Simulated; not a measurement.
One change: `[Li-]1[O]C=CC=[O+]1` becomes `O=C/C=C\O`.

PBE0-D4/def2-TZVP geometries, multiplicity 1. Each molecule was computed in one conformer, which needn't be the lowest.

```
                                                                                  property  `[Li-]1[O]C=CC=[O+]1`
                                                      HOMO–LUMO gap (PBE0/def2-TZVPP) / eV                   5.46
                                                         LUMO energy (PBE/def2-TZVPP) / eV                  -1.90
                                                        LUMO energy (PBE0/def2-TZVPP) / eV                  -0.96
                                                         HOMO energy (PBE/def2-TZVPP) / eV                  -5.40
                                            size of the dipole moment (PBE/def2-TZVPP) / D                   1.80
ideal-gas entropy at 298 K and 1 bar (rigid rotor, harmonic PBE0-D4/def2-TZVP) / J/(mol·K)                    301
```

(1) Give the same properties after the change, and the shifts. (Estimate.)

Answers

(1) Computed: 
| property | `O=C/C=C\O` | shift |
| --- | --- | --- |
| HOMO–LUMO gap (PBE0/def2-TZVPP) / eV | 5.69 | 0.23 |
| LUMO energy (PBE/def2-TZVPP) / eV | -2.71 | -0.81 |
| LUMO energy (PBE0/def2-TZVPP) / eV | -1.76 | -0.80 |
| HOMO energy (PBE/def2-TZVPP) / eV | -6.20 | -0.80 |
| size of the dipole moment (PBE/def2-TZVPP) / D | 2.44 | 0.64 |
| ideal-gas entropy at 298 K and 1 bar (rigid rotor, harmonic PBE0-D4/def2-TZVP) / J/(mol·K) | 289 | -12 |

With PBE0 the HOMO falls by 1.03 eV and the LUMO falls by 0.80 eV, so the gap widens by about 0.23 eV. PBE moves the HOMO by -0.80 eV and ωB97M-V by -1.07 eV. Dipoles are sizes alone; their direction can turn.

Positive LUMOs are unbound, so they and the gaps depend on the basis.

Wall-clock times of runs on species here (9 atoms): PBE0-D4/def2-TZVPP single point (2 runs), 2.3 to 3.7 s each; B97M-V/def2-TZVPP single point (2 runs), 5.5 to 12 s each; wB97M-V/def2-TZVPP single point (2 runs), 6.5 to 15 s each; PBE0-D4/def2-TZVP relaxation (2 runs), 21 to 27 s each; PBE0-D4/def2-TZVP vibrational analysis (2 runs), 84 s to 3.9 min each. They ran on 2 threads (processor not recorded). The program was a development build.
